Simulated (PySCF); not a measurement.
`C(N)(=O)C=C1COC1`, C5H7NO2

Geometry:
```
atom   x (Å)   y (Å)   z (Å)
  N1   2.889   0.101  -0.078
  C2   1.634  -0.416  -0.099
  O3   1.431  -1.607  -0.229
  C4   0.559   0.588   0.047
  C5  -0.714   0.218   0.045
  C6  -1.445  -1.078  -0.079
  O7  -2.700  -0.392   0.035
  C8  -2.052   0.877   0.160
  H9   3.069   1.082   0.030
 H10   3.670  -0.526  -0.172
 H11   0.836   1.626   0.155
 H12  -1.327  -1.594  -1.035
 H13  -1.275  -1.792   0.731
 H14  -2.316   1.561  -0.654
 H15  -2.263   1.359   1.121
```

The calculation used PySCF, quadratic response CAM-B3LYP/def2-SVPD first hyperpolarisability, Taylor convention, gas phase. Geometry: GFN2-xTB.

(1) Give β for the processes computed.

(2) Which lowest excitations, dipole and polarisabilities go with it?

Answers

(1) In au, Taylor convention; the vector part is βᵢ = ⅓ Σⱼ (βᵢⱼⱼ + βⱼᵢⱼ + βⱼⱼᵢ); β∥ is 3/5 of the vector part along the dipole, the dipole points from − to +:
```csv
process,λ (nm),β vector norm,β∥,β HRS,depolarisation ratio
"static β(0;0,0)",∞,135.5,-38.7,73.7,2.78
"second harmonic β(−2ω;ω,ω)",1907,147.6,-40.8,78.8,2.85
"Pockels β(−ω;ω,0)",1907,139.4,-39.4,–,–
"second harmonic β(−2ω;ω,ω)",1340,161.7,-43.2,84.7,2.92
"Pockels β(−ω;ω,0)",1340,143.5,-40.1,–,–
```

(2) S1 4.96 eV (f = 0.000); S2 5.58 eV (f = 0.175); S3 6.45 eV (f = 0.030); dipole 4.66 D; isotropic α 74.9 au static, 75.1 au at 1907 nm, 75.4 au at 1340 nm, 75.9 au at 953.5 nm, 77.0 au at 670 nm.

The PySCF run behind this (15 atoms in its input) took 46 s (wall time) on one thread of Arm Neoverse V1, with a peak memory of 0.94 GiB. The host was shared, so the time is rough.
